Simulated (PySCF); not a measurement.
Numbering as in the mapped SMILES `[CH2:1]=[N:2][SiH2:3][O:4][CH3:5]`; H(Xn) means a hydrogen on atom n. Ha(C1) is cis to Si3; Hb(C1) is trans to Si3.

GIAO PBE0/pcSseg-1 shifts (PySCF, gas phase, non-relativistic, equivalent atoms averaged), each against references optimised in the same way as the molecule (TMS, NH3, H2O).

On the GFN2-xTB geometry: C1 169.7, C5 53.0, N2 429.6, Si3 -36.8, O4 14.4, Ha(C1) 8.72, Hb(C1) 8.59, H(Si3) 5.11, H(C5) 4.00 ppm.

Problem. What changes on the PBE0-D3(BJ)/def2-SVP geometry?

Solution. 
| atoms | δ (ppm) | change |
| --- | --- | --- |
| C1 | 174.4 | +4.7 |
| C5 | 53.3 | +0.3 |
| N2 | 428.3 | -1.3 |
| Si3 | -19.0 | +17.8 |
| O4 | 17.9 | +3.5 |
| Ha(C1) | 8.49 | -0.23 |
| Hb(C1) | 8.49 | -0.10 |
| H(Si3) | 4.92 | -0.19 |
| H(C5) | 3.86 | -0.14 |

Bonds between heavy atoms that differ most (equivalent bonds averaged): Si3–O4 1.619 → 1.654 Å, N2–Si3 1.730 → 1.753 Å, C1–N2 1.245 → 1.261 Å, O4–C5 1.395 → 1.403 Å. Mean change of bonds to hydrogen: C–H +0.014 Å, Si–H +0.033 Å.

Run times: of two timed runs behind this (PBE0/pcSseg-1 NMR shielding; inputs of 12 atoms), the shorter took 10 s of wall time and the longer 24 s, on one thread of Arm Neoverse N1 (where recorded). Some hosts were shared with other jobs, which can slow a run.
